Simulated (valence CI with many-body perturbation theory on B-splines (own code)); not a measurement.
Results of a calculation; reference values are marked as such.
**Ts¹²⁺ in three bases**

Method: relativistic CI+MBPT: five valence electrons over a frozen Dirac-Fock core [Rn] 5f14, radial functions for each j: 7 s, 7 p, 8 d, 6 f, 4 g, 1 h, with the one-electron correlation potential Σ1 (screened to all orders), the two-electron term Σ2, the three-electron term Σ3, Breit, model QED; selected single and double excitations, second order for the rest, scaled by the run's own slope (own B-spline code, finite nucleus).

No measured spectrum was set against this ion. As an estimate, terms of the open shell hold to 2 to 4 % of their energy, and close levels can change places. Among the levels kept, up to 460 cm⁻¹ of a level comes from second order outside the variational space, and about a tenth of that is noise between levels of different J, which matters for small intervals. Only levels of the ground parity were solved; by the run's estimate the other parity begins above the list, which can be wrong where configurations are misplaced. The start configuration was taken from a lighter ion of the sequence.

The reference run has the lowest level (6d3/2^4 6d5/2) J=5/2 and an ionisation energy of 201.611 eV. Its largest variational space holds 19995 state functions.

Levels are named by their leading jj configuration (3d3/2^4 stands for four electrons in 3d with j = 3/2), which in mixed levels can hold well under half, so a name can repeat and another be missing. Letters in brackets count levels of one name in rising energy.

Changed runs:
A. basis 6 s, 6 p, 5 d, 5 f, 1 g
B. basis 5 s, 5 p, 4 d, 4 f

Excitation energies of the reference run in cm⁻¹, and shifts in cm⁻¹:

| Level | Reference | A | B |
| --- | --- | --- | --- |
| (6d3/2^3 6d5/2^2) J=5/2 [a] | 48218 | -246 | -567 |
| (6d3/2^3 6d5/2^2) J=7/2 [a] | 62157 | -59 | +613 |
| (6d3/2^3 6d5/2^2) J=3/2 [a] | 63539 | -60 | +363 |
| (6d3/2^3 6d5/2^2) J=11/2 | 66158 | +49 | +888 |
| (6d3/2^3 6d5/2^2) J=9/2 | 70134 | +22 | +1158 |
| (6d3/2^3 6d5/2^2) J=5/2 [b] | 72417 | -3.0 | +1155 |
| (6d3/2^3 6d5/2^2) J=1/2 | 74858 | -24 | +876 |
| (6d3/2^3 6d5/2^2) J=7/2 [b] | 78747 | +106 | +1654 |
| (6d3/2^3 6d5/2^2) J=3/2 [b] | 95023 | +185 | +1686 |
| (6d3/2^2 6d5/2^3) J=5/2 [a] | 110119 | -244 | -283 |
| (6d3/2^2 6d5/2^3) J=7/2 [a] | 119375 | -196 | +464 |
| (6d3/2^2 6d5/2^3) J=11/2 | 122465 | -75 | +776 |
| Ionisation energy (eV) | 201.611 | -0.084 | -0.245 |

Cost: 3 timed runs behind this took 1.7 to 5.1 min of wall time each, on one thread of Arm Neoverse V1. The hosts were shared with other jobs, which can slow a run.
